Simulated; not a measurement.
All-electron atom: the uranium ion U2+ in [Rn] 5f4 (the NIST ground configuration).

All-electron calculation, Dirac Kohn-Sham, BLYP, spin-unpolarised, spherical densities, finite nucleus; open shells are shared between the two j in proportion to 2j + 1; Fermi nuclear charge, rms radius 5.8571 fm. Program: a radial shooting solver on a logarithmic mesh with Libxc functionals.

Energy parts (hartree):
| part | energy |
|---|---|
| total | -28065.4961 |
| kinetic | 34317.6629 |
| electron-nucleus | -72344.8132 |
| Hartree | 10441.2397 |
| exchange-correlation | -479.5854 |

Orbitals (lengths in bohr, moments of r in powers of bohr):
1s1/2: occ. 2; eigenvalue (hartree) -4250.577; <1/r> 122.4; small-component weight 1.27e-01
2s1/2: occ. 2; eigenvalue (hartree) -794.1877; <1/r> 30.96; small-component weight 3.00e-02
2p1/2: occ. 2; eigenvalue (hartree) -766.6931; <1/r> 30.95; small-component weight 3.02e-02
2p3/2: occ. 4; eigenvalue (hartree) -626.0286; <1/r> 22.79; small-component weight 2.55e-02
3s1/2: occ. 2; eigenvalue (hartree) -200.7003; <1/r> 11.27; small-component weight 1.03e-02
3p1/2: occ. 2; eigenvalue (hartree) -188.0048; <1/r> 11.19; small-component weight 1.03e-02
3p3/2: occ. 4; eigenvalue (hartree) -155.5979; <1/r> 9.030; small-component weight 8.89e-03
3d3/2: occ. 4; eigenvalue (hartree) -135.1657; <1/r> 8.934; small-component weight 8.79e-03
3d5/2: occ. 6; eigenvalue (hartree) -128.5875; <1/r> 8.499; small-component weight 8.44e-03
4s1/2: occ. 2; eigenvalue (hartree) -51.35138; <1/r> 4.831; small-component weight 3.73e-03
4p1/2: occ. 2; eigenvalue (hartree) -45.59464; <1/r> 4.725; small-component weight 3.64e-03
4p3/2: occ. 4; eigenvalue (hartree) -37.14650; <1/r> 3.982; small-component weight 3.11e-03
4d3/2: occ. 4; eigenvalue (hartree) -27.88990; <1/r> 3.802; small-component weight 2.90e-03
4d5/2: occ. 6; eigenvalue (hartree) -26.33565; <1/r> 3.649; small-component weight 2.77e-03
4f5/2: occ. 6; eigenvalue (hartree) -14.17056; <1/r> 3.382; small-component weight 2.43e-03
4f7/2: occ. 8; eigenvalue (hartree) -13.76577; <1/r> 3.324; small-component weight 2.38e-03
5s1/2: occ. 2; eigenvalue (hartree) -11.64437; <1/r> 2.142; small-component weight 1.20e-03
5p1/2: occ. 2; eigenvalue (hartree) -9.40494; <1/r> 2.031; small-component weight 1.10e-03
5p3/2: occ. 4; eigenvalue (hartree) -7.40818; <1/r> 1.756; small-component weight 9.23e-04
5d3/2: occ. 4; eigenvalue (hartree) -4.11792; <1/r> 1.530; small-component weight 7.28e-04
5d5/2: occ. 6; eigenvalue (hartree) -3.82319; <1/r> 1.472; small-component weight 6.88e-04
5f5/2: occ. 1.71429; eigenvalue (hartree) -0.49820; <1/r> 0.8907; small-component weight 2.76e-04
5f7/2: occ. 2.28571; eigenvalue (hartree) -0.46993; <1/r> 0.8623; small-component weight 2.61e-04
6s1/2: occ. 2; eigenvalue (hartree) -2.11761; <1/r> 0.8937; small-component weight 2.84e-04
6p1/2: occ. 2; eigenvalue (hartree) -1.48167; <1/r> 0.7873; small-component weight 2.24e-04
6p3/2: occ. 4; eigenvalue (hartree) -1.16750; <1/r> 0.6727; small-component weight 1.70e-04

The highest occupied level is 5f7/2 at -12.787 eV. The density falls to 0.001 e/bohr^3 at r = 3.89 bohr. Summed over all electrons, <r^2> = 58.81 bohr^2, which gives a Langevin (diamagnetic) susceptibility term of -46.6 x 10^-6 cm^3/mol. The electron density at the nucleus is 6.137e+06 e/bohr^3. For comparison, the ionisation energy in NIST's Atomic Spectra Database is 19.8 eV (measured). In exact Kohn-Sham theory the highest level is minus the ionisation energy, but local and semilocal functionals leave it too shallow, through self-interaction and a potential that decays too fast; potentials with the right tail come closer.

Beside tabulated values, note that spin-unpolarised runs miss the spin-polarisation part of the exchange energy of open shells.

Time and hardware: the run behind this took 0.13 s (wall time) on one thread (processor not recorded).
